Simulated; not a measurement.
Values are calculated unless marked as measured or tabulated.
Au LXI, configuration [Ne] 3s1 3p6 3d2 (not the ground configuration). Code: a radial shooting solver on a logarithmic mesh with Libxc functionals. Model: Dirac Kohn-Sham, BLYP, spin-unpolarised, spherical densities, finite nucleus; open shells are shared between the two j in proportion to 2j + 1; Fermi nuclear charge, rms radius 5.4371 fm.

Normalised radial functions P(r) = r R(r) (large component), r in bohr:

r           3p3/2   3d3/2
0.001831   0.0236  0.0006
0.002309   0.0361  0.0009
0.002935   0.0558  0.0017
0.003701   0.0843  0.0029
0.004668   0.1264  0.0050
0.005934   0.1902  0.0090
0.007483   0.2785  0.0160
0.009437   0.4010  0.0283
0.012      0.5715  0.0508
0.01513    0.7822  0.0889
0.01908    1.0320  0.1533
0.02426    1.3055  0.2641
0.03059    1.5303  0.4349
0.03858    1.6274  0.6916
0.04904    1.4707  1.0655
0.06185    0.9610  1.5257
0.07799    0.0722  2.0309
0.09915   -1.0970  2.4789
0.125     -2.1254  2.6742
0.1577    -2.6390  2.4968
0.2005    -2.3980  1.9201
0.2528    -1.6160  1.1796
0.3188    -0.7797  0.5425
0.4053    -0.2412  0.1655
0.5111    -0.0477  0.0332
0.6446    -0.0051  0.0037
0.8195    -0.0002  0.0002
1.033     0.0000  0.0000

3p3/2: eigenvalue -6520.2 eV, 1 radial node at r = 0.0792 bohr, <r> = 0.175 bohr, 90 % of the charge inside 0.260 bohr. 3d3/2: eigenvalue -6224.1 eV, 0 radial nodes, <r> = 0.150 bohr, 90 % of the charge inside 0.230 bohr.

Timing: the run behind this took 0.07 s of wall time on one thread (processor not recorded).
